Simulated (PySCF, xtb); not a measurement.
C₂H₄FNOSi, SMILES O=C=N[SiH2]CF. One conformer was computed; it need not be the lowest.

Harmonic wavenumbers (cm⁻¹) from GFN2-xTB (xtb 6.7.1) at its own minimum, in rising order: 29, 50, 100, 167, 272, 496, 500, 504, 580, 635, 668, 722, 743, 792, 1027, 1203, 1278, 1443, 1522, 2298, 2308, 2504, 2952, 2962.

What does PySCF with PBE-D3(BJ)/def2-SVP give at its own minimum? (An estimate is asked for; the answer gives what the named calculation found.)

31, 56, 107, 179, 278, 538, 567, 579, 581, 661, 705, 776, 878, 912, 1044, 1200, 1260, 1399, 1481, 2170, 2190, 2413, 2937, 2997. Paired by order, the mean absolute difference is 46 cm⁻¹ and the zero-point energies are 36.8 and 37.1 kcal/mol.
